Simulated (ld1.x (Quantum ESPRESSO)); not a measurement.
# Configuration tests for W (Z = 74) (PAW)

ld1.x (Quantum ESPRESSO) 7.5 input, shortened:

```
&input
   title='W', zed=74., rel=1, dft='PBE', iswitch=3,
   config='[Xe] 4f14 5d4 6s1 6p0'
 /
 &inputp
   pseudotype=3, lpaw=.true., tm=.true., lloc=-1, rcloc=1.25,
   nlcc=.true., new_core_ps=.true.,
   which_augfun='GAUSS', rmatch_augfun=1.00
 /
6
5S  1  0   2.00   0.00  1.35  1.50  0.0
6S  2  0   1.00   0.00  1.35  1.50  0.0
5P  2  1   6.00   0.00  1.60  1.85  0.0
6P  3  1   0.00   0.00  1.60  1.85  0.0
5D  3  2   4.00   0.00  2.30  3.00  0.0
5D  3  2   0.00   1.20  2.30  3.00  0.0
 &test
   configts(1)='5s2 5p6 5d4 6s1 6p0'
 /
```

Energies are relative to the spin-unpolarised reference configuration 5s2 5p6 5d4 6s1 6p0; without spin polarisation the order of configurations can differ from experiment. Not all tests gave a result: test run stopped at test 6 of 7 (negative rho).

Its overlap operator is not positive definite in a basis up to 400 Ry (lowest eigenvalue p -0.04), so the file is unfit for use: the generalised eigenproblem breaks down once the basis is large enough, and its test numbers describe a broken file.

```json
{"valence configuration": "5s2 5p6 5d4 6s2 6p0", "charge": "0", "ΔE all-electron (eV)": "-8.883", "error AE − PS (meV)": "+6.3"}
{"valence configuration": "5s2 5p6 5d4 6s0 6p0", "charge": "+2", "ΔE all-electron (eV)": "15.679", "error AE − PS (meV)": "-0.3"}
{"valence configuration": "5s2 5p6 5d3 6s0 6p0", "charge": "+3", "ΔE all-electron (eV)": "41.061", "error AE − PS (meV)": "-20"}
{"valence configuration": "5s2 5p6 5d3 6s2 6p0", "charge": "+1", "ΔE all-electron (eV)": "-0.053", "error AE − PS (meV)": "+18"}
{"valence configuration": "5s2 5p6 5d4 6s1.5 6p0", "charge": "+0.5", "ΔE all-electron (eV)": "-5.251", "error AE − PS (meV)": "+2.7"}
```

The ghost test of this file was not conclusive.

Cost: the run behind this took 2.8 s of wall time on one thread (processor not recorded).
